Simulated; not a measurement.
A geometry optimisation was started from the structure below. B4Si2, start arrangement: pentagonal pyramid, atoms in the order Si-B-B-Si-B-B.

```xyz
6

Si     1.5760     0.0000    -0.1637
B      0.4870     1.4988    -0.1637
B     -1.2750     0.9263    -0.1637
Si    -1.2750    -0.9263    -0.1637
B      0.4870    -1.4988    -0.1637
B      0.0000     0.0000     0.8183
```
Charge 0, spin multiplicity 1.

Question: Describe the outcome of relaxing it with B3LYP (VWN5)-D3(BJ)/def2-TZVP, restricted as run.

Answer: After 16 energy evaluations the energy has fallen by 432.0 kJ/mol and the atoms rearrange to a network that is three-dimensional, 10 bonds (1 B with 3 neighbours, 3 B with 4 neighbours, 1 Si with 2 neighbours, 1 Si with 3 neighbours). Against the start: No longer counted as bonds: Si1–B6 (1.86 → 2.84 Å). Newly counted as bonds: B2–B5 (3.00 → 1.91 Å). The end point (C1): minimum.

Final geometry:
```xyz
6

Si     2.1028     0.0384    -0.4717
B      0.3167     0.8870    -0.3098
B     -1.1815     0.9414     0.1793
Si    -1.4761    -0.8970    -0.5460
B      0.5483    -0.9558     0.1185
B     -0.3103    -0.0141     1.0294
```

Another start of this set ends 65.6 kJ/mol lower at this level (planar, 9 bonds (2 B with 3 neighbours, 2 B with 4 neighbours, 2 Si with 2 neighbours); C2h). The multiplicity was held at 1; other spin states were not compared, and one may lie lower. Bonds are judged by distance (1.2 times the sum of covalent radii, 1.32 for bridging hydrogen, 1.5 where pieces are held stiffly; atoms across a flat four-ring of two O, N, S or halogen bridges, and doubly bridged s-block atoms, are not joined).
